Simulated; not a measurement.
`B[S][ZnH]` + `[F][GaH2]` → `[F][GaH][ZnH]` + `BS`  (formal exchange of groups at a Zn–S bond)

Gas-phase electronic energies from the program, PBE0-D4/def2-TZVP geometries. CCSD(T)/CBS adds triple-zeta CCSD(T) − MP2 to the extrapolated MP2 energy (def2 sets, frozen cores). This one scheme is used for every species. Functionals use def2-TZVPP. For Ga outer-core shells are correlated without core-valence functions, which leaves a few kJ/mol of doubt a bond. Scalar relativity is left out up to krypton.

CCSD(T)/CBS gives +0.49 eV.

Q: Another level gave +0.28 eV. Which?
A. CCSD/def2-TZVPP
B. revPBE/def2-TZVPP
C. BLYP/def2-TZVPP
D. PBE-QIDH/def2-TZVPP

A: C. BLYP 0.28, PBE-QIDH 0.53, CCSD/def2-TZVPP 0.47, revPBE 0.34 eV.

Largest T1 diagnostic among the species: 0.017.

From PBE to PBE0 (25 % exact exchange), in def2-TZVPP and without D4, ΔE moves by +0.05 eV. In def2-TZVPP, CCSD(T) changes the Hartree–Fock value by +0.05 eV (the triples alone add +0.02 eV) and MP2 by +0.14 eV. At CCSD(T), def2-SVP lies −0.05 eV from the extrapolated value and def2-TZVPP +0.01 eV.

Wall-clock times of runs on species here (4 to 6 atoms): CCSD(T)/def2-SVP single point (2 runs), 0.3 to 2.3 s each; PBE0-D4/def2-TZVP vibrational analysis (4 runs), 8 to 61 s each. They ran on 2 threads of AMD EPYC 7R13 or Arm Neoverse V2 (where recorded). Some hosts were shared with other jobs. The program was a development build.
